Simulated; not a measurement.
`[Cl][Zn][Cl]` + silanol → `[SiH3][O][Zn][Cl]` + HCl at 298.15 K and 1 bar (ligand exchange at a Zn–Cl bond).

Program: an electronic-structure code. Geometries: PBE0-D4/def2-TZVP. ΔE: electronic, gas phase. CCSD(T)/CBS adds triple-zeta CCSD(T) − MP2 to the extrapolated MP2 energy (def2 sets, frozen cores). This one scheme is used for every species. Scalar relativity is left out up to krypton. One conformer a species, not always the lowest.

| species | CCSD(T)/CBS energy (Eh) | H − E (kJ/mol) | S (J/(mol·K)) |
| --- | --- | --- | --- |
| `[Cl][Zn][Cl]` | -2698.04832 | 20.4 | 276.7 |
| `O[SiH3]` | -366.69042 | 113.5 | 257.8 |
| `[SiH3][O][Zn][Cl]` | -2604.33020 | 99.8 | 363.4 |
| HCl | -460.38127 | 26.6 | 186.8 |

H − E and S are ideal-gas, rigid-rotor, harmonic terms from PBE0-D4/def2-TZVP, for one conformer and one mirror image of each species. 1 Eh = 2625.50 kJ/mol, R = 8.31446 J/(mol·K).

**Question.** By hand: ΔE, ΔH, ΔS and ΔG.

**Answer.** ΔE = (-2604.33020) + (-460.38127) − (-2698.04832) − (-366.69042) = 0.02727 Eh = 71.6 kJ/mol. Δ(H − E) = 99.8 + 26.6 − 20.4 − 113.5 = -7.5, so ΔH = 64.1 kJ/mol. ΔS = 363.4 + 186.8 − 276.7 − 257.8 = 15.7 J/(mol·K). ΔG = 64.1 − 298.15 × (15.7)/1000 = 59.4 kJ/mol.

**Question.** By hand: the equilibrium constant, and the temperature at which ΔG would vanish if ΔH and ΔS stayed fixed.

**Answer.** log₁₀ K = −ΔG/(RT ln 10) = -10.4. ΔG = 0 at ΔH/ΔS = 4083 K, far beyond where these terms or the molecules hold.

ΔH outweighs TΔS. A doubt of 5 kJ/mol in ΔE shifts log₁₀ K by 0.9 here. Other conformers and mirror images would add mixing entropy, several J/(mol·K) or more a flexible species. Modes under 60 cm⁻¹, often nearly free rotors, make the harmonic entropy too high. These are equilibria of isolated gas molecules and say nothing of rates. Largest T1 diagnostic: 0.015 (customary marks: 0.02 for closed shells, 0.045 for open ones).

Wall-clock times of runs on species here (2 to 7 atoms): PBE0-D4/def2-TZVP relaxation (4 runs), 0.65 to 40 s each; PBE0-D4/def2-TZVP vibrational analysis (4 runs), 1.5 to 87 s each. They ran on 2 to 4 threads of Arm Neoverse V1 or Arm Neoverse V2 (where recorded). Some hosts were shared, so the times are rough. The program was a development build.
